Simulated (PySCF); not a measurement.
Zero-point energy (kcal/mol) of eight compounds of closed-shell metals: PBE-D3(BJ) beside PBE0-D3(BJ), computed with PySCF for isolated molecules in the bases named; differences from unrounded values. The eight are the first of their class met in an unordered collection, after screening for sound electronic states; none was chosen by its value. Each level has its own optimised geometry.

| molecule | basis | PBE0-D3(BJ) | PBE-D3(BJ) | difference |
|---|---|---|---|---|
| Ga(F)(Et)(OH) (C₂H₆FGaO), SMILES [Ga]([F])([CH2]C)[OH] | def2-SVP | 50.59 | 48.92 | -1.67 |
| CH4AlClFN, SMILES C[NH][Al]([F])[Cl] | def2-SVP | 37.05 | 35.80 | -1.25 |
| Zn(SH)(SMe) (CH4S2Zn), SMILES [S](C)[Zn][SH] | def2-SVP | 30.01 | 29.03 | -0.98 |
| C₂H₇BeNO, SMILES [Be]([N](C)C)[OH] | def2-SVP | 61.38 | 59.38 | -2.00 |
| Al(H)(NCO)(OMe) (C2H4AlNO2), SMILES [O]([AlH][N]=C=O)C | def2-SVP | 39.85 | 38.39 | -1.45 |
| C3H7FMg, SMILES C[CH](C)[Mg][F] | def2-SVP | 59.10 | 57.26 | -1.84 |
| Ga(F)2(OH)(OH2) (F₂GaH₃O₂), SMILES O.[OH][Ga]([F])[F] (of its parts, which are bonded in the computed structure), neutral, multiplicity 1 | def2-SVP | 27.21 | 26.14 | -1.07 |
| Zn(Br)(SiH3) (BrH3SiZn), SMILES [SiH3][Zn][Br] | def2-SVP | 15.82 | 15.33 | -0.48 |

PBE-D3(BJ) lies below PBE0-D3(BJ) in 8 and above it in 0 of the eight; the mean signed difference is -1.34 and the largest -2.00 kcal/mol.
